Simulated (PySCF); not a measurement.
Compound: ZrCp2Cl2, C₁₀H₁₀Cl₂Zr (singlet state).
Bonds: Zr1–C2, Zr1–C3, Zr1–C4, Zr1–C5, Zr1–C6, Zr1–C12, Zr1–C13, Zr1–C14, Zr1–C15, Zr1–C16, Zr1–Cl22, Zr1–Cl23, C2–C3, C2–C6, C3–C4, C4–C5, C5–C6, C12–C13, C12–C16, C13–C14, C14–C15, C15–C16. Hydrogens: H7 on C2; H8 on C3; H9 on C4; H10 on C5; H11 on C6; H17 on C12; H18 on C13; H19 on C14; H20 on C15; H21 on C16.

Level of theory: PBE0-D3(BJ)/def2-SVP geometry optimisation, gas phase, def2 core potentials past Kr in PySCF 2.14.0.

Give the optimised bond lengths and angles.

| bond | length (Å) |
| --- | --- |
| Zr1–C2, Zr1–C3 | 2.509 |
| Zr1–C4 and 3 like bonds | 2.528 |
| Zr1–C5 | 2.536 |
| Zr1–C6, Zr1–C12, Zr1–C16 | 2.498 |
| Zr1–Cl22, Zr1–Cl23 | 2.415 |
| C2–C3 and 4 like bonds | 1.411 |
| C2–C6 and 4 like bonds | 1.420 |
| C2–H7 and 9 like bonds | 1.089 |

Bonds in one row agree within 0.01 Å and their mean is given. A selection of angles:
| angle | degrees |
| --- | --- |
| C2–Zr1–C3 | 32.7 |
| C2–Zr1–C4 | 54.0 |
| C2–Zr1–C12 | 77.3 |
| C2–Zr1–C13 | 107.9 |
| C2–Zr1–C14 | 129.2 |
| C2–Zr1–Cl22 | 117.4 |
| C2–Zr1–Cl23 | 126.4 |
| C3–Zr1–C12 | 104.9 |
| C3–Zr1–C13 | 137.5 |
| C3–Zr1–C14 | 143.3 |
| C3–Zr1–C15 | 111.4 |
| C3–Zr1–C16 | 91.3 |
| C3–Zr1–Cl22 | 85.7 |
| C3–Zr1–Cl23 | 130.8 |
| C4–Zr1–C5 | 32.3 |
| C4–Zr1–C12 | 131.2 |
| C4–Zr1–C13 | 157.0 |
| C4–Zr1–C14 | 169.7 |
| C4–Zr1–C15 | 139.9 |
| C4–Zr1–C16 | 124.0 |
| C4–Zr1–Cl22 | 80.4 |
| C4–Zr1–Cl23 | 99.3 |
| C5–Zr1–C12 | 115.7 |
| C5–Zr1–C13 | 127.5 |
| C5–Zr1–C15 | 162.1 |
| C5–Zr1–Cl22 | 107.7 |
| C6–Zr1–C12 | 83.5 |
| C6–Zr1–C13 | 102.9 |
| C6–Zr1–C14 | 134.9 |
| C6–Zr1–C16 | 99.8 |
| C6–Zr1–Cl22 | 134.3 |
| C6–Zr1–Cl23 | 93.6 |
| C13–Zr1–Cl22 | 122.6 |
| C14–Zr1–Cl22 | 90.0 |
| C16–Zr1–Cl22 | 102.8 |
| Cl22–Zr1–Cl23 | 98.3 |
| Zr1–C2–C3 | 73.6 |
| Zr1–C2–H7 | 119.3 |
| C3–C2–C6 | 108.0 |
| C3–C2–H7 | 126.0 |
| Zr1–C3–C4 | 74.5 |
| Zr1–C3–H8 | 117.8 |
| Zr1–C5–C6 | 72.2 |

Dihedral angles: C2–Zr1–C4–C3 -37° (synclinal); C2–Zr1–C5–C4 -78° (synclinal); C2–Zr1–C12–C13 -159° (antiperiplanar); C2–Zr1–C13–C12 21° (synperiplanar); C2–Zr1–C14–C13 -57° (synclinal); C2–Zr1–C15–C14 -137° (anticlinal); C2–Zr1–C16–C12 -86° (synclinal). The mirror-image conformer, all signs reversed, is as good.

Zr1 (zirconium bonded to 10 C and 2 Cl) has angles from 32.3° to 169.7°. The 10 C–Zr bonds span 2.496 Å (Zr1–C16) to 2.536 Å (Zr1–C5), a spread of 0.040 Å.

Point group: C1 (no symmetry element, even within 0.4 Å). Whether it is a minimum is left open (no frequencies).

On 2 threads, Intel Xeon 6975P-C (x86_64), no GPU, on a shared host, this took 5.7 min wall, 13 min CPU and 1.8 GiB of memory at its peak. That covers the optimisation of the geometry.
